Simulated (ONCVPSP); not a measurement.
Cutoff test, Ta, ONCV

- Element: Ta
- Generator: ONCVPSP 4.0.1
- Type: optimised norm-conserving Vanderbilt (ONCV)
- Functional: PBE
- Relativity: scalar-relativistic
- Frozen core: [Kr] 4d10 4f14 5s2
- Valence charge: 11
- Reference configuration: 5p6 5d3 6s2
- Partial waves: 6s: rc 2.95 bohr, ncon 4, nbas 8, qcut 1.8 1/bohr, 2 projectors, debl 0.6 Ha; 5p: rc 1.35 bohr, ncon 4, nbas 9, qcut 6 1/bohr, 2 projectors, debl 0.3 Ha; 5d: rc 2.75 bohr, ncon 3, nbas 7, qcut 5.8 1/bohr, 2 projectors, debl 3.4 Ha
- Local potential: polynomial inside 0.85 bohr (lpopt 5, dvloc0 1 Ha)
- Core correction: none

In the p channel the program set the typed energies aside and used -1.448, 0.250 Ha.

**Question.** For each optimised wave give the share of its norm inside rc, the residual kinetic energy above qcut (Ha) and the cutoffs (Ha) for errors of 10, 1, 0.1 and 0.01 mHa per electron.

**Answer.**

| wave | norm inside rc | residual KE | 10 mHa | 1 mHa | 0.1 mHa | 0.01 mHa |
| --- | --- | --- | --- | --- | --- | --- |
| 6s | 0.433 | 8.1e-03 | 1.5 | 9.4 | 18.9 | 23.1 |
| s projector 2 | 0.245 | 3.7e-02 | 2.3 | 6.1 | 17.1 | 26.6 |
| 5p | 0.605 | 4.5e-03 | 14.3 | 64.8 | 144.8 | 184.0 |
| p projector 2 | 0.075 | 1.4e-03 | 7.3 | 19.3 | 58.8 | 173.1 |
| 5d | 0.743 | 7.8e-08 | 8.2 | 10.5 | 12.6 | 14.1 |
| d projector 2 | 0.206 | 6.6e-06 | 11.3 | 13.7 | 15.6 | 17.2 |

The occupied waves need 65 Ha and 145 Ha for 1 and 0.1 mHa. Note: ghosts flagged at negative energy: s at -445.3 eV, s at -32.4 eV; GHOST(+) flagged for d at 132.6 eV, p at 146.9 eV. A true bound ghost makes a file unfit for plane-wave use.

Cost: the ONCVPSP run behind this needed 4 s of wall time on one thread (processor not recorded).
